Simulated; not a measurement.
Question: Successive ionisation energies (eV) of one element, from differences of total energies of ions in their ground configurations, starting at charge 44: 2246.1, 2326.4, 2407.7, 2490.1, 2573.5, 2657.9, 2743.3, 2858.7, 2947.2, 3036.8, 3127.4, 3219.0, 3311.5, 3739.4, 3823.8, 3908.8, 3994.4, 4080.5, 4167.2, 4362.4, 4452.7, 4543.6. All-electron calculation, Dirac Kohn-Sham, relativistic LDA (MacDonald-Vosko exchange, VWN5 correlation), spin-unpolarised, spherical densities, finite nucleus; open shells fill j = l - 1/2 first; Fermi nuclear charge, rms radius 5.95 fm (estimated from 0.836 A^(1/3) + 0.57 fm). Program: a radial shooting solver on a logarithmic mesh with Libxc functionals. Which element is it?

Answer: Lawrencium (Z = 103). The first species listed is Lr44+ in [Kr] 4d10 4f13, the last Lr65+ in [Kr] 4d2.

Cost: 23 timed runs behind this needed 0.08 to 0.11 s of wall time each (median 0.1 s), on one thread (processor not recorded).
